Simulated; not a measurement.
Sn, charge +2, triplet (a state made from the parent by changing its charge; the spin is typed, not shown lowest) (all electrons, no relativity).

Input for the program:
Input:
```yaml
crystal:
  periodic: [false, false, false]
  atoms:
    - {symbol: Sn, position_ang: [0.00000000, 0.00000000, 0.00000000]}
basis:
  gaussian:
    orbitals: 3-21G.json
hamiltonian:
  xc: {name: SVWN5}
total_charge: 2
magnetization: {spin_polarized: true, initial_magnetization: 2}
```
The basis file holds 3-21G in the JSON format of the Basis Set Exchange.

Task: Predict the number of basis functions from the program with SVWN5/3-21G.

Result: 33

Task: What is the computed <S^2> (SVWN5/3-21G)?

Result: 2.000

Task: What is the computed total energy (SVWN5/3-21G)?

Result: -5992.7124 Eh
